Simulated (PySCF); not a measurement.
These 2 structures share the formula CH6O2SeSi. Level of theory: PBE0-D3(BJ)/def2-SVP geometry optimisation, gas phase (PySCF 2.14.0). Energies are electronic, without zero-point or thermal terms, for one conformer each. No frequencies were run at this level. Point groups hold within 0.08 Å.

Question: Rank from lowest to highest electronic energy at this level (kcal/mol).
A. `C[Se](=O)(=O)[SiH3]`
B. `[CH3:1][O:2][Si@@H:3]([OH:4])[SeH:5]` with C1–O2–Si3–O4 177°, O2–Si3–O4–H 68°, O2–Si3–Se5–H 169°

Answer: B (0.0), A (144.2).

As drawn, the lower has an O–H bond and an Si–O bond, which the higher lacks.

```
             SMILES       E (Eh)  E rel (kcal/mol)  dipole (D)  point group     A, B, C (MHz)
  CO[Si@@H](O)[SeH]  -2882.17410               0.0        0.64           C1  3095, 1677, 1159
C[Se](=O)(=O)[SiH3]  -2881.94423             144.2        5.10           Cs  3665, 2049, 2036
```

Question: How do the relative energies change in single points at B3LYP/pcSseg-2 (no added dispersion term) on the same geometries?

Answer: 
```csv
SMILES,PBE0-D3(BJ)/def2-SVP (kcal/mol),B3LYP/pcSseg-2 (kcal/mol),shift
CO[Si@@H](O)[SeH],0.0,0.0,0.0
C[Se](=O)(=O)[SiH3],144.2,139.1,-5.1
```

Each column counts from its own lowest isomer. The order is unchanged; the largest shift is 5.1 kcal/mol.

Wall times with 11 atoms in the input: B3LYP/pcSseg-2 NMR shielding (2 runs), 39 to 49 s each; PBE0-D3(BJ)/def2-SVP geometry optimisation (2 runs), 54 s to 2.1 min each. They ran on one thread of Arm Neoverse V1. The times give a sense of scale, and aren't a controlled comparison. The hosts were shared, so the times are rough.
